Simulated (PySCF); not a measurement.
`C#CC[P@H+](C)C(C)C`, [C7H14P]+, charge +1

Molfile (atoms numbered from 1):
```
C7H14P
     RDKit          3D

 22 21  0  0  0  0  0  0  0  0999 V2000
    3.9604   -0.2690    0.1751 C   0  0  0  0  0  0  0  0  0  0  0  0
    2.9014    0.2103   -0.1094 C   0  0  0  0  0  0  0  0  0  0  0  0
    1.6162    0.7913   -0.4512 C   0  0  0  0  0  0  0  0  0  0  0  0
    0.2971   -0.2260    0.2872 P   0  0  2  0  0  0  0  0  0  0  0  0
    0.5317   -1.9453   -0.2034 C   0  0  0  0  0  0  0  0  0  0  0  0
   -1.3811    0.4112   -0.0837 C   0  0  0  0  0  0  0  0  0  0  0  0
   -2.4187   -0.5134    0.5502 C   0  0  0  0  0  0  0  0  0  0  0  0
   -1.4987    1.8434    0.4363 C   0  0  0  0  0  0  0  0  0  0  0  0
    4.9042   -0.6642    0.4127 H   0  0  0  0  0  0  0  0  0  0  0  0
    1.5546    1.8147   -0.0672 H   0  0  0  0  0  0  0  0  0  0  0  0
    1.4834    0.8101   -1.5397 H   0  0  0  0  0  0  0  0  0  0  0  0
    0.4715   -0.1686    1.6564 H   0  0  0  0  0  0  0  0  0  0  0  0
    0.2969   -2.0596   -1.2632 H   0  0  0  0  0  0  0  0  0  0  0  0
   -0.1108   -2.6020    0.3822 H   0  0  0  0  0  0  0  0  0  0  0  0
    1.5756   -2.2173   -0.0376 H   0  0  0  0  0  0  0  0  0  0  0  0
   -1.4957    0.4005   -1.1755 H   0  0  0  0  0  0  0  0  0  0  0  0
   -2.2671   -0.5921    1.6258 H   0  0  0  0  0  0  0  0  0  0  0  0
   -2.3901   -1.5097    0.1145 H   0  0  0  0  0  0  0  0  0  0  0  0
   -3.4138   -0.1080    0.3827 H   0  0  0  0  0  0  0  0  0  0  0  0
   -0.8233    2.5194   -0.0840 H   0  0  0  0  0  0  0  0  0  0  0  0
   -1.2920    1.8897    1.5050 H   0  0  0  0  0  0  0  0  0  0  0  0
   -2.5123    2.2039    0.2777 H   0  0  0  0  0  0  0  0  0  0  0  0
  1  2  3  0
  2  3  1  0
  3  4  1  0
  4  5  1  0
  4  6  1  0
  6  7  1  0
  6  8  1  0
  1  9  1  0
  3 10  1  0
  3 11  1  0
  4 12  1  1
  5 13  1  0
  5 14  1  0
  5 15  1  0
  6 16  1  0
  7 17  1  0
  7 18  1  0
  7 19  1  0
  8 20  1  0
  8 21  1  0
  8 22  1  0
M  CHG  1   4   1
M  END
```

The calculation used GIAO PBE0/pcSseg-1 magnetisability, rotational g tensor and spin-rotation constants, non-relativistic, gas phase (PySCF). Geometry: GFN2-xTB.

For an ion the centre-of-mass motion in the field is neglected.

(1) Give the nuclear spin-rotation constants along the inertial axes (H = +C I·J) beside the isotropic shieldings.

(2) How do the rotational constants and the g tensor change when H9, H10, H11, H12, H13, H14, H15, H16, H17, H18, H19, H20, H21, H22 are replaced by deuterium?

## Answers

(1) Rotational constants 3.2173, 0.9701, 0.7945 GHz. A star marks the isotopologue with that one atom substituted, in its own axes.
| atom | isotope | Caa (kHz) | Cbb (kHz) | Ccc (kHz) | mean (kHz) | σ (ppm) |
| --- | --- | --- | --- | --- | --- | --- |
| P4 | 31P | 4.702 | 1.594 | 1.337 | 2.544 | 309.8 |
| H9 | 1H | -0.036 | -0.113 | -0.093 | -0.081 | 29.3 |
| H10 | 1H | -0.384 | 0.005 | -0.088 | -0.156 | 28.1 |
| H11 | 1H | -0.403 | -0.118 | 0.009 | -0.171 | 28.6 |
| H12 | 1H | -0.391 | -0.130 | 0.034 | -0.162 | 26.8 |
| H13 | 1H | -0.423 | -0.109 | -0.010 | -0.181 | 30.0 |
| H14 | 1H | -0.292 | -0.052 | -0.083 | -0.142 | 29.6 |
| H15 | 1H | -0.027 | -0.101 | -0.098 | -0.075 | 28.9 |
| H16 | 1H | -0.368 | -0.132 | 0.008 | -0.164 | 29.4 |
| H17 | 1H | -0.382 | -0.131 | 0.002 | -0.170 | 30.6 |
| H18 | 1H | -0.366 | -0.017 | -0.089 | -0.157 | 30.2 |
| H19 | 1H | 0.007 | -0.110 | -0.098 | -0.067 | 29.7 |
| H20 | 1H | -0.246 | -0.060 | -0.084 | -0.130 | 30.2 |
| H21 | 1H | -0.404 | -0.122 | 0.001 | -0.175 | 30.6 |
| H22 | 1H | 0.010 | -0.110 | -0.098 | -0.066 | 29.7 |
| C1 | 13C* | 0.324 | 0.309 | 0.251 | 0.295 | 96.3 |
| C2 | 13C* | 0.169 | 0.293 | 0.234 | 0.232 | 116.6 |
| C3 | 13C* | 0.399 | 0.130 | 0.102 | 0.210 | 173.5 |
| C5 | 13C* | 0.360 | 0.119 | 0.081 | 0.187 | 184.6 |
| C6 | 13C* | 0.491 | 0.152 | 0.124 | 0.256 | 156.5 |
| C7 | 13C* | 0.453 | 0.125 | 0.115 | 0.231 | 168.0 |
| C8 | 13C* | 0.474 | 0.119 | 0.114 | 0.236 | 168.1 |

For the geometry as given, no vibrational averaging.

(2) Constants 2.4475, 0.8344, 0.6787 GHz; g 0.0146, 0.0079, 0.0072, against 0.0192, 0.0092, 0.0084 before.

Cost: the PySCF run behind this (22 atoms in its input) needed 49 s on one thread of Arm Neoverse V1, with a peak memory of 1 GiB. The host was shared with other jobs, which can slow a run.
